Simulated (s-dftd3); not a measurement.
C4H12Al2Br2, singlet, at a GFN2-xTB geometry (such geometries of metal compounds can be far from the true shape); D3(bj) for wb97x in s-dftd3.

Here is a job for s-dftd3.
```
$ s-dftd3 mol.xyz --bj wb97x --json dftd3.json --noedisp --grad

# file mol.xyz
20

Al     1.73822706    -0.03119303    -0.00916176
Al    -1.73928670     0.03125345     0.01582150
Br     0.03181341     1.79302517    -0.00486025
C      2.37860907    -0.04005405     1.86693358
H      2.96615857    -0.93392873     2.10602438
H      1.56381633    -0.00661354     2.60489542
H      3.02531092     0.81564970     2.09249500
C      2.37205099    -0.04734998    -1.88715882
H      2.95717770    -0.94354009    -2.12376564
H      3.01913114     0.80609106    -2.11968892
H      1.55429327    -0.01658437    -2.62191735
Br    -0.03215071    -1.79288921    -0.00504501
C     -2.35049493     0.03627988     1.90171387
H     -2.97321386    -0.83321561     2.14193720
H     -2.95442259     0.91741663     2.14677578
H     -1.52283882     0.02519247     2.62598453
C     -2.39800678     0.05055823    -1.85363525
H     -3.06046172    -0.79360274    -2.07622148
H     -1.58981362     0.00602273    -2.59827157
H     -2.97250685     0.95496401    -2.08526019
```

Task: Write the output that s-dftd3 gives for this input, abridged.

Result: 
```
-----------------------------------
 s i m p l e   D F T - D 3  v1.4.0
-----------------------------------

Rational (Becke-Johnson) damping: wb97x-D3(BJ)
---------------------
  s6         1.0000
  s8         0.2641
  s9         0.0000
  a1         0.0000
  a2         5.4959
 alp        14.0000
--------------------

Dispersion energy:      -6.6639951119928E-02 Eh

Gradient norm:           1.2495731859871E-02 Eh/a0
--------------------------------------------------
     #    Z           dE/dx      dE/dy      dE/dz
--------------------------------------------------
     1   13 Al    5.177E-03 -9.207E-05 -2.689E-05
     2   13 Al   -5.181E-03  9.212E-05  4.757E-05
     3   35 Br    1.254E-04  6.782E-03 -2.783E-05
     4    6 C     8.815E-04 -1.511E-05  1.002E-03
     5    1 H     2.830E-04 -1.047E-04  3.553E-04
     6    1 H     2.501E-04 -2.217E-06  5.919E-04
     7    1 H     2.873E-04  9.345E-05  3.514E-04
     8    6 C     8.707E-04 -1.622E-05 -1.005E-03
     9    1 H     2.813E-04 -1.057E-04 -3.561E-04
    10    1 H     2.843E-04  9.221E-05 -3.525E-04
    11    1 H     2.418E-04 -3.128E-06 -5.918E-04
    12   35 Br   -1.222E-04 -6.781E-03 -3.138E-05
    13    6 C    -8.669E-04  1.415E-05  1.015E-03
    14    1 H    -2.820E-04 -9.539E-05  3.582E-04
    15    1 H    -2.776E-04  1.028E-04  3.571E-04
    16    1 H    -2.417E-04  3.852E-06  5.963E-04
    17    6 C    -8.849E-04  1.709E-05 -9.928E-04
    18    1 H    -2.890E-04 -9.079E-05 -3.471E-04
    19    1 H    -2.505E-04  2.279E-06 -5.889E-04
    20    1 H    -2.862E-04  1.070E-04 -3.539E-04
--------------------------------------------------

Virial:
--------------------------------------------------
      component           x          y          z
--------------------------------------------------
          x       6.551E-02 -3.314E-04 -2.033E-04
          y      -3.314E-04  4.729E-02 -1.230E-05
          z      -2.033E-04 -1.230E-05  3.724E-02
--------------------------------------------------

[Info] JSON dump of results written to 'dftd3.json'
```
